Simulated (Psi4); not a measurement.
Psi4 was given this input:
```
memory 2 GB

molecule mol {
-1 1
C    -1.512296    0.017959   -0.021218
Se    0.431305   -0.005122    0.006051
H    -1.859641   -0.610340   -0.838325
H    -1.849433    1.041660   -0.167659
H    -1.881503   -0.364932    0.927545
}

set {
  basis 3-21g
  reference rks
}

energy('r2scan')
print_variables()
```

### Question
Give the total energy at the level R2SCAN/3-21G run with Psi4.

### Answer
-2429.7564 Eh

### Question
Estimate the nuclear repulsion energy that R2SCAN/3-21G returns for this input.

### Answer
86.6381 Eh

### Question
Estimate the number of basis functions that R2SCAN/3-21G returns for this input.

### Answer
38

A gas-phase anion may not be bound at this level; its values then depend on the basis.
